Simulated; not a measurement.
Fr II, 86 electrons, occupied as [Rn]. Calculated with a radial shooting solver on a logarithmic mesh with Libxc functionals: Dirac Kohn-Sham, LDA (Slater exchange, Perdew-Wang correlation), spin-unpolarised, spherical densities, finite nucleus; Fermi nuclear charge, rms radius 5.7211 fm.

Spin-orbit splittings of the eigenvalues, e(l+1/2) - e(l-1/2), with zeta = 2 splitting/(2l+1) and mean radii in bohr:

\begin{tabular}{lrrrrr}
shell & occ. & splitting (eV) & zeta (eV) & <r> j=l-1/2 & <r> j=l+1/2 \\ \hline
2p & 6 & 2906 & 1937 & 0.05013 & 0.05968 \\
3p & 6 & 659.2 & 439.5 & 0.1507 & 0.1680 \\
3d & 10 & 137.5 & 55.00 & 0.1453 & 0.1505 \\
4p & 6 & 167.0 & 111.3 & 0.3497 & 0.3853 \\
4d & 10 & 31.09 & 12.44 & 0.3852 & 0.3962 \\
4f & 14 & 7.625 & 2.178 & 0.3945 & 0.4002 \\
5p & 6 & 36.05 & 24.04 & 0.7886 & 0.8720 \\
5d & 10 & 4.993 & 1.997 & 1.017 & 1.050 \\
6p & 6 & 4.688 & 3.125 & 2.040 & 2.322 \\
\end{tabular}

Timing: the calculation behind this took 0.22 s on one thread (processor not recorded).
